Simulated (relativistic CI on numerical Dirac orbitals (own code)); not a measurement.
Electric-dipole transitions in At37+

These numbers are calculated, not measured: Dirac-Coulomb-Breit CI, orbitals from a KLI potential per configuration, model QED, unscaled Slater integrals (own radial code, finite nucleus).

Configuration list (outside the closed core [Ar] 3d10): 4s2 4p6 4d10 4f2, 4s2 4p6 4d9 4f3, 4s2 4p6 4d10 4f 5s, 4s2 4p5 4d10 4f3, 4s2 4p6 4d10 4f 5p, 4s2 4p6 4d10 5s2, 4s 4p6 4d10 4f3, 4s2 4p6 4d10 5s 5p, 4s2 4p6 4d10 4f 5d, 4s2 4p6 4d9 4f2 5s, 4s2 4p6 4d10 5p2, 4s2 4p6 4d10 5s 5d, 4s2 4p6 4d9 4f 5s2, 4s2 4p6 4d10 4f 5f, 4s2 4p6 4d9 4f2 5p, 4s2 4p6 4d10 5p 5d. Levels of other configurations are missing.

| λ vac (Å) | Lower | Upper | A (s⁻¹) | E lower (cm⁻¹) | E upper (cm⁻¹) |
| --- | --- | --- | --- | --- | --- |
| 43.148 | 4s2 4p6 4d10 4f2 3H_4 [1] | 4s2 4p6 4d9 4f3 3G°_3 [164] | 6.06e+10 | 0 | 2317618 |
| 43.278 | 4s2 4p6 4d10 4f2 3H_4 [1] | 4s2 4p6 4d9 4f3 3D°_3 [157] | 3.69e+10 | 0 | 2310618 |
| 43.471 | 4s2 4p6 4d10 4f2 3H_5 [3] | 4s2 4p6 4d9 4f3 1G°_4 [200] | 8.13e+10 | 68834 | 2369200 |
| 43.592 | 4s2 4p6 4d10 4f2 3H_5 [3] | 4s2 4p6 4d9 4f3 3G°_4 [192] | 5.63e+10 | 68834 | 2362831 |
| 43.705 | 4s2 4p6 4d10 4f2 3F_2 [2] | 4s2 4p6 4d9 4f3 3G°_3 [164] | 6.22e+10 | 29547 | 2317618 |
| 43.734 | 4s2 4p6 4d10 4f2 3H_4 [1] | 4s2 4p6 4d9 4f3 3I°_5 [140] | 2.73e+11 | 0 | 2286550 |
| 43.822 | 4s2 4p6 4d10 4f2 3F_3 [5] | 4s2 4p6 4d9 4f3 1G°_4 [200] | 5.86e+10 | 87255 | 2369200 |
| 43.833 | 4s2 4p6 4d10 4f2 3F_3 [5] | 4s2 4p6 4d9 4f3 3F°_3 [198] | 6.96e+10 | 87255 | 2368637 |
| 43.839 | 4s2 4p6 4d10 4f2 3F_2 [2] | 4s2 4p6 4d9 4f3 3D°_3 [157] | 3.79e+10 | 29547 | 2310618 |
| 43.894 | 4s2 4p6 4d10 4f2 1G_4 [4] | 4s2 4p6 4d9 4f3 3F°_3 [194] | 4.20e+10 | 85730 | 2363928 |
| 43.908 | 4s2 4p6 4d10 4f2 3H_5 [3] | 4s2 4p6 4d9 4f3 3H°_6 [183] | 4.14e+10 | 68834 | 2346329 |
| 43.924 | 4s2 4p6 4d10 4f2 3F_3 [5] | 4s2 4p6 4d9 4f3 3F°_3 [194] | 4.55e+10 | 87255 | 2363928 |
| 43.946 | 4s2 4p6 4d10 4f2 3H_5 [3] | 4s2 4p6 4d9 4f3 3H°_5 [180] | 3.03e+10 | 68834 | 2344376 |
| 43.950 | 4s2 4p6 4d10 4f2 3F_2 [2] | 4s2 4p6 4d9 4f3 3F°_2 [153] | 6.96e+10 | 29547 | 2304885 |
| 44.086 | 4s2 4p6 4d10 4f2 3H_5 [3] | 4s2 4p6 4d9 4f3 3H°_6 [177] | 9.60e+10 | 68834 | 2337115 |
| 44.157 | 4s2 4p6 4d10 4f2 3H_5 [3] | 4s2 4p6 4d9 4f3 3I°_6 [175] | 2.85e+10 | 68834 | 2333477 |
| 44.163 | 4s2 4p6 4d10 4f2 3H_5 [3] | 4s2 4p6 4d9 4f3 3G°_5 [174] | 3.87e+10 | 68834 | 2333192 |
| 44.199 | 4s2 4p6 4d10 4f2 1G_4 [4] | 4s2 4p6 4d9 4f3 3F°_3 [186] | 4.92e+10 | 85730 | 2348235 |
| 44.220 | 4s2 4p6 4d10 4f2 3H_4 [1] | 4s2 4p6 4d9 4f3 3H°_5 [123] | 2.25e+10 | 0 | 2261422 |
| 44.274 | 4s2 4p6 4d10 4f2 1G_4 [4] | 4s2 4p6 4d9 4f3 3H°_5 [180] | 6.42e+10 | 85730 | 2344376 |
| 44.345 | 4s2 4p6 4d10 4f2 3H_4 [1] | 4s2 4p6 4d9 4f3 3F°_3 [117] | 3.23e+10 | 0 | 2255021 |
| 44.389 | 4s2 4p6 4d10 4f2 1G_4 [4] | 4s2 4p6 4d9 4f3 3G°_4 [178] | 5.18e+10 | 85730 | 2338534 |
| 44.413 | 4s2 4p6 4d10 4f2 3H_6 [7] | 4s2 4p6 4d9 4f3 3I°_7 [197] | 3.78e+10 | 115048 | 2366650 |
| 44.480 | 4s2 4p6 4d10 4f2 3H_5 [3] | 4s2 4p6 4d9 4f3 3F°_4 [163] | 4.63e+10 | 68834 | 2317021 |
| 44.486 | 4s2 4p6 4d10 4f2 3H_4 [1] | 4s2 4p6 4d9 4f3 3H°_4 [109] | 1.09e+11 | 0 | 2247922 |
| 44.495 | 4s2 4p6 4d10 4f2 1G_4 [4] | 4s2 4p6 4d9 4f3 3G°_5 [174] | 3.14e+10 | 85730 | 2333192 |
| 44.581 | 4s2 4p6 4d10 4f2 3F_3 [5] | 4s2 4p6 4d9 4f3 5F°_2 [172] | 1.07e+11 | 87255 | 2330342 |
| 44.609 | 4s2 4p6 4d10 4f2 3F_3 [5] | 4s2 4p6 4d9 4f3 3G°_3 [169] | 4.81e+10 | 87255 | 2328971 |
| 44.675 | 4s2 4p6 4d10 4f2 3F_2 [2] | 4s2 4p6 4d9 4f3 3F°_2 [129] | 5.16e+10 | 29547 | 2267945 |
| 44.702 | 4s2 4p6 4d10 4f2 3H_6 [7] | 4s2 4p6 4d9 4f3 3H°_6 [188] | 1.04e+11 | 115048 | 2352099 |
| 44.732 | 4s2 4p6 4d10 4f2 3F_2 [2] | 4s2 4p6 4d9 4f3 3D°_1 [125] | 9.94e+10 | 29547 | 2265080 |
| 44.770 | 4s2 4p6 4d10 4f2 3H_4 [1] | 4s2 4p6 4d9 4f3 3G°_3 [98] | 2.95e+10 | 0 | 2233634 |
| 44.841 | 4s2 4p6 4d10 4f2 3H_5 [3] | 4s2 4p6 4d9 4f3 3H°_6 [150] | 8.36e+10 | 68834 | 2298943 |
| 44.850 | 4s2 4p6 4d10 4f2 3H_6 [7] | 4s2 4p6 4d9 4f3 3I°_7 [181] | 7.98e+10 | 115048 | 2344720 |
| 44.885 | 4s2 4p6 4d10 4f2 3F_2 [2] | 4s2 4p6 4d9 4f3 3G°_3 [120] | 4.00e+10 | 29547 | 2257458 |
| 44.901 | 4s2 4p6 4d10 4f2 3H_4 [1] | 4s2 4p6 4d9 4f3 3G°_4 [93] | 5.11e+10 | 0 | 2227107 |
| 44.976 | 4s2 4p6 4d10 4f2 3H_5 [3] | 4s2 4p6 4d9 4f3 3H°_5 [145] | 4.39e+10 | 68834 | 2292265 |
| 45.077 | 4s2 4p6 4d10 4f2 3H_6 [7] | 4s2 4p6 4d9 4f3 3I°_6 [175] | 4.27e+10 | 115048 | 2333477 |
| 45.174 | 4s2 4p6 4d10 4f2 3H_5 [3] | 4s2 4p6 4d9 4f3 5G°_6 [139] | 1.95e+10 | 68834 | 2282502 |
| 45.320 | 4s2 4p6 4d10 4f2 1G_4 [4] | 4s2 4p6 4d9 4f3 3H°_5 [145] | 2.69e+10 | 85730 | 2292265 |
| 45.401 | 4s2 4p6 4d10 4f2 3F_4 [10] | 4s2 4p6 4d9 4f3 3G°_5 [195] | 4.69e+10 | 161859 | 2364446 |
| 45.579 | 4s2 4p6 4d10 4f2 1I_6 [11] | 4s2 4p6 4d9 4f3 3I°_7 [197] | 2.94e+10 | 172663 | 2366650 |
| 45.646 | 4s2 4p6 4d10 4f2 3F_3 [5] | 4s2 4p6 4d9 4f3 3F°_4 [135] | 3.41e+10 | 87255 | 2278024 |
| 45.790 | 4s2 4p6 4d10 4f2 3H_6 [7] | 4s2 4p6 4d9 4f3 3I°_7 [149] | 2.47e+10 | 115048 | 2298922 |
| 46.039 | 4s2 4p6 4d10 4f2 1I_6 [11] | 4s2 4p6 4d9 4f3 3I°_7 [181] | 4.87e+10 | 172663 | 2344720 |

Terms are leading LS components. Brackets give the number of a level in order of energy, since labels repeat. The list gives strong lines, with weight on those to low levels, without lines whose two gauges differ by over a factor of 2.5, among the lowest 200 of 1671 levels, so that lines to higher ones, which can be the strongest, are missing. Levels whose partners in the same complex of configurations lie outside the list can be far off, and so can their lines. Rates are taken at the computed energies, electric ones in the length gauge.

At this charge energies of transitions that change n are usually good to better than 1 %, and those within a shell (Δn = 0) to a few per cent. Terms inside the open d or f shell come out 10 to 20 % too wide with unscaled integrals.

LS names give the leading component of a level, which can be under half, so a name can repeat, a term be missing and a line seem to break the LS rules.

Timing: the calculation behind this took 2 s of wall time on one thread (processor not recorded).
